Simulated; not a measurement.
Program: an electronic-structure code.

The input (input.yaml):

```yaml
accuracy: low
crystal:
  lattice:
    - [9.864, 0.0, 0.0]
    - [-4.932, 8.542475, 0.0]
    - [0.0, 0.0, 11.0]
  atoms:
    - { symbol: C, position: [0.00063047, -0.00066547, 0.08524445] }
    - { symbol: C, position: [0.16729756, 0.08267816, 0.08504683] }
    - { symbol: C, position: [0.00064124, 0.24931605, 0.08533951] }
    - { symbol: C, position: [0.16730403, 0.33266161, 0.08527733] }
    - { symbol: C, position: [0.00062762, 0.49932288, 0.08537215] }
    - { symbol: C, position: [0.1672899, 0.58264841, 0.08524442] }
    - { symbol: C, position: [0.00063351, 0.74931343, 0.08524674] }
    - { symbol: C, position: [0.16730241, 0.83262598, 0.085047] }
    - { symbol: C, position: [0.25063972, -0.00067677, 0.08483129] }
    - { symbol: C, position: [0.41734414, 0.08267034, 0.08502531] }
    - { symbol: C, position: [0.25063349, 0.24933872, 0.08520134] }
    - { symbol: C, position: [0.41730818, 0.33266989, 0.08516425] }
    - { symbol: C, position: [0.25066788, 0.49933506, 0.08532963] }
    - { symbol: C, position: [0.41731841, 0.58265554, 0.08519597] }
    - { symbol: C, position: [0.25063933, 0.74931124, 0.0851545] }
    - { symbol: C, position: [0.41730712, 0.83265684, 0.08498673] }
    - { symbol: C, position: [0.50065441, -0.00067571, 0.08517618] }
    - { symbol: C, position: [0.6673214, 0.08268492, 0.08530304] }
    - { symbol: C, position: [0.50065357, 0.24933765, 0.08523674] }
    - { symbol: C, position: [0.66731951, 0.332648, 0.08536334] }
    - { symbol: C, position: [0.50064729, 0.49935032, 0.0851061] }
    - { symbol: C, position: [0.66730936, 0.58266641, 0.08532753] }
    - { symbol: C, position: [0.50065431, 0.74930822, 0.08511261] }
    - { symbol: C, position: [0.66731611, 0.83265027, 0.08524436] }
    - { symbol: C, position: [0.75064163, -0.00068684, 0.08539407] }
    - { symbol: C, position: [0.9173054, 0.08266022, 0.0853444] }
    - { symbol: C, position: [0.75065238, 0.24933822, 0.08539533] }
    - { symbol: C, position: [0.917304, 0.33266072, 0.08576942] }
    - { symbol: C, position: [0.75064602, 0.49932627, 0.08551034] }
    - { symbol: C, position: [0.91731455, 0.58265378, 0.08538182] }
    - { symbol: C, position: [0.75062283, 0.74932101, 0.08515946] }
    - { symbol: C, position: [0.91729437, 0.83265503, 0.08523306] }
    - { symbol: Ca, position: [0.2608726, 1.00303491, 0.48871413] }
basis:
  ecutwfc: 420.0
kpoints:
  mp_grid: { grid: [1, 1, 1] }
hamiltonian:
  xc: pbe
scf:
  occupations: { method: fermi_dirac, width: 0.02 }
  lower_state_search: "off"
  max_iter: 74
md:
  timestep: 1
  n_steps: 25
  ensemble: berendsen
  temperature: 1800.0
  initial_velocities: maxwell_boltzmann
  seed: 857940
  nose_hoover: { tau: 100.0, chain_length: 1 }
```

Command:

```bash
$ dft run input.yaml --threads 1 --pin off --max-ram 3072MiB --backend cpu --events-out ev --progress --plain --runs-dir out
```

**Question.** Does this input run?

**Answer.** The program refused the input.

```
Error: YAML parse error: error: line 54 column 13: unknown variant `berendsen`, expected one of nve, nve_milne, nvt_langevin, nvt_nose_hoover, npt_langevin
  --> <input>:54:13
   |
52 |   timestep: 1
53 |   n_steps: 25
54 |   ensemble: berendsen
   |             ^ unknown variant `berendsen`, expected one of nve, nve_milne, nvt_langevin, nvt_nose_hoover, npt_langevin
55 |   temperature: 1800.0
56 |   initial_velocities: maxwell_boltzmann
```

The PBE dynamics run behind this (33 atoms in its input) lasted 0.01 s of wall time on one thread of AMD EPYC 9R45 (Zen 5). The host was shared with other jobs. The program was a development build.
